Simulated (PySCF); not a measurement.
Changes within a family of molecules, several properties at once.

PySCF, PBE0/def2-SVPD, density fitting, gas phase; each molecule at its own PBE0-D3(BJ)/def2-SVP geometry, one conformer. Singlet excitations by full TDDFT with frozen cores and triplets by Tamm–Dancoff TDDFT. 

Reference: `CCB(C)CC`, with HOMO energy -7.91 eV, LUMO energy -0.35 eV, lowest singlet excitation 5.83 eV, lowest triplet excitation 5.30 eV, mean polarisability 77.1 au and dipole moment 0.07 D.

Changes against it:

```
  molecule  Δ HOMO energy (eV)  Δ LUMO energy (eV)  Δ lowest singlet excitation (eV)  Δ lowest triplet excitation (eV)  Δ mean polarisability (au)  Δ dipole moment (D)
  CCB(F)CC               -0.21               +0.11                             +0.28                             +0.29                       -13.2                +1.29
 CCB(Br)CC               +0.09               -0.55                             -0.54                             -0.30                        +7.9                +1.69
  CCB(I)CC               +0.73               -0.76                             -1.21                             -0.85                       +21.8                +1.84
C#CB(CC)CC               +0.30               -1.20                             -1.53                             -1.36                       +10.0                -0.01
```

Rows whose labels were lost:

```
row  Δ HOMO energy (eV)  Δ LUMO energy (eV)  Δ lowest singlet excitation (eV)  Δ lowest triplet excitation (eV)  Δ mean polarisability (au)  Δ dipole moment (D)
  P               +0.42               -1.07                             -1.36                             -1.63                       +18.1                +1.38
  Q               +0.61               +0.03                             +0.25                             -0.53                       +20.6                +1.41
  R               +0.09               +0.69                             +1.21                             +1.17                        -3.7                +1.30
```

**Question.** Which row belongs to which of `CCB([SiH3])CC`, `CCB(N)CC` and `CCB(CC)SC`?

**Answer.** P = `CCB([SiH3])CC`, Q = `CCB(CC)SC` and R = `CCB(N)CC`. P and Q are told apart most clearly by the lowest singlet excitation (-1.36 against +0.25 eV); P and R are told apart most clearly by the lowest triplet excitation (-1.63 against +1.17 eV); Q and R are told apart most clearly by the mean polarisability (+20.6 against -3.7 au).

Timing: 8 timed runs behind this (TDDFT PBE0/def2-SVPD; inputs of 16 to 20 atoms) took 51 s to 5.1 min of wall time each (median 2.1 min), on one thread of various Arm Neoverse and Intel Xeon processors. The hosts were shared with other jobs, which can slow a run.
